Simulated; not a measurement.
Coulomb parameter of the 5f shell of neutral berkelium in the model configuration [Rn] 5f8 6d1 7s2, as a second difference U = [E(n + 0.25) + E(n - 0.25) - 2 E(n)] / (0.25)^2 with all orbitals relaxed. "Bare": the charge of the atom changes with n. "Screened": the 6d shell takes up the change at fixed total charge, which measures U(5f,5f) + U(6d,6d) - 2 U(5f,6d). Method: scalar-relativistic Kohn-Sham, BLYP, spin-unpolarised, spherical densities, point nucleus; computed with a radial shooting solver on a logarithmic mesh with Libxc functionals.

case                     configuration  E - E(n) (eV)
start                 [Rn] 5f8 6d1 7s2          0.000
bare +0.25         [Rn] 5f8.25 6d1 7s2         -1.525
bare -0.25         [Rn] 5f7.75 6d1 7s2          2.182
screened +0.25  [Rn] 5f8.25 6d0.75 7s2         -1.302
screened -0.25  [Rn] 5f7.75 6d1.25 7s2          1.492

U(bare) = 10.514 eV, U(screened by 6d) = 3.050 eV, against the Slater integral F0(5f,5f) = 21.006 eV with frozen orbitals. The step up makes a negative ion, whose loosely bound charge lowers the bare value.

Timing: 5 timed runs behind this took 0.22 to 0.28 s of wall time each (median 0.22 s), on one thread (processor not recorded).
